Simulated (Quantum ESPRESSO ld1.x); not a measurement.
Values are calculated unless marked as measured or tabulated.
Task: The aim is neutral francium in [Rn] 7s1. This ld1.x (Quantum ESPRESSO 7.5) run was made with `OMP_NUM_THREADS=1 ld1.x < ld1.in > ld1.out`. Can the result be used? Name any fault.

```
 &input
    zed=87.0,
    iswitch=1,
    rel=2,
    dft='PBE',
    config='[Rn] 7s1',
    verbosity='high',
    cau_fact=74.36,
    prefix='ld1',
    max_out_wfc=37,
    file_charge='ld1.rho',
 /
```

Output (excerpt):

```
     Program LD1 v.7.5 starts

 %%%%%%%%%%%%%%%%%%%%%%%%%%%%%%%%%%%%%%%%%%%%%%%%%%%%%%%%%%%%%%%%%%%%%%%%%%%%%%
     Error in routine dirsol (1):
     no classical turning point found
 %%%%%%%%%%%%%%%%%%%%%%%%%%%%%%%%%%%%%%%%%%%%%%%%%%%%%%%%%%%%%%%%%%%%%%%%%%%%%%

     stopping ...
```

Result: No (crashed). The line at issue: rel=2 cau_fact=74.36. The program stops in dirsol with "no classical turning point found": with c below Z the Dirac equation of a point nucleus has no 1s solution. The sound input gives -24258.603 hartree.

Of two timed runs behind this (1 unconverged or failed), the shorter lasted 0.51 s of wall time and the longer 0.84 s, on one thread of Intel Xeon at 2.6 GHz. The hosts were shared with other jobs.
